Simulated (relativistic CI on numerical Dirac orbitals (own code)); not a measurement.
## Lv⁸⁰⁺: q coefficients and field-shift factors

These numbers are calculated, not measured: Dirac-Coulomb-Breit CI, KLI orbitals optimised for each configuration, derivatives by finite differences, unscaled Slater integrals, QED left out (own radial code, finite nucleus).

Configuration list (outside the closed core [Ar] 3d10): 4s2 4p6, 4s2 4p5 4d, 4s2 4p4 4d2, 4s2 4p5 4f, 4s 4p6 4d, 4s2 4p4 4f2, 4s 4p6 4f, 4s2 4p4 4d 4f. Levels of other configurations are missing.

With x = (α/α₀)² − 1 an excitation energy changes as ω = ω₀ + qx; K = 2q/ω₀ is the relative enhancement. Terms are leading LS components, so labels can repeat. The field-shift factor is F = δν/δ⟨r²⟩ for the transition from the lowest level.

Lowest level 4s2 4p6 1S_0.

| Level | ω₀ (cm⁻¹) | q (cm⁻¹) | K | F (GHz/fm²) |
| --- | --- | --- | --- | --- |
| 4s2 4p5 4d 3P°_0 | 2544260 | 247200 | 0.194 | 777 |
| 4s2 4p5 4d 3P°_1 | 2639853 | 259700 | 0.197 | 792 |
| 4s2 4p5 4d 3F°_3 | 2656028 | 245900 | 0.185 | 770 |
| 4s2 4p5 4d 3D°_2 | 2677910 | 249500 | 0.186 | 786 |
| 4s2 4p5 4d 3F°_4 | 4184418 | 1.918e+06 | 0.917 | 1400 |
| 4s2 4p5 4d 1D°_2 | 4219078 | 1.921e+06 | 0.911 | 1430 |
| 4s2 4p5 4d 3D°_3 | 4296621 | 1.922e+06 | 0.895 | 1440 |
| 4s2 4p5 4d 1P°_1 | 4565481 | 1.95e+06 | 0.854 | 1400 |
| 4s2 4p4 4d2 5D_0 | 5129258 | 520500 | 0.203 | 1510 |
| 4s2 4p4 4d2 5D_1 | 5207945 | 533200 | 0.205 | 1500 |
| 4s2 4p4 4d2 3F_3 | 5218434 | 519600 | 0.199 | 1530 |
| 4s2 4p4 4d2 3F_2 | 5245656 | 537800 | 0.205 | 1500 |
| 4s2 4p4 4d2 3G_4 | 5260779 | 518200 | 0.197 | 1530 |

At this charge energies of transitions that change n are usually good to better than 1 %, and those within a shell (Δn = 0) to a few per cent.
